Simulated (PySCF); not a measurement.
Si(Cl)(H)2(NHMe) (CH6ClNSi), SMILES CN[SiH2]Cl. Atoms are numbered in the order given.

```xyz
10

Si     0.3780    -0.7609     0.1283
Cl     1.4666     1.0092    -0.1776
N     -1.2705    -0.5153     0.5384
C     -2.2766     0.0036    -0.3748
H      0.4460    -1.5012    -1.1560
H      1.0229    -1.4767     1.2564
H     -1.4794    -0.3376     1.5172
H     -2.3308     1.1087    -0.3914
H     -2.0513    -0.3278    -1.4012
H     -3.2782    -0.3830    -0.1221
```

Coordinates come from a B3LYP-D3(BJ)/def2-SVP optimisation. Other conformers were not sampled.

These are PySCF with ωB97X/def2-TZVP values and carry that method's errors.

Atomic charges (e):

```
atom  meta-Löwdin    IAO  Löwdin
----  -----------  -----  ------
Si1          0.81   0.96   -0.09
Cl2         -0.35  -0.38    0.15
N3          -0.58  -0.69   -0.14
C4          -0.22  -0.29   -0.35
H5          -0.11  -0.15   -0.04
H6          -0.11  -0.14   -0.04
H7           0.23   0.27    0.17
H8           0.10   0.13    0.11
H9           0.11   0.14    0.12
H10          0.11   0.14    0.11
```

Computed Mayer and Wiberg (Löwdin basis) orders of the bonds:
```
bond     Mayer  Wiberg
-------  -----  ------
Si1–Cl2   1.11    1.75
Si1–N3    1.20    1.49
N3–C4     0.95    1.41
Si1–H5    0.95    0.94
Si1–H6    0.96    0.94
N3–H7     0.91    0.89
C4–H8     0.97    0.93
C4–H9     0.97    0.92
C4–H10    0.97    0.93
```
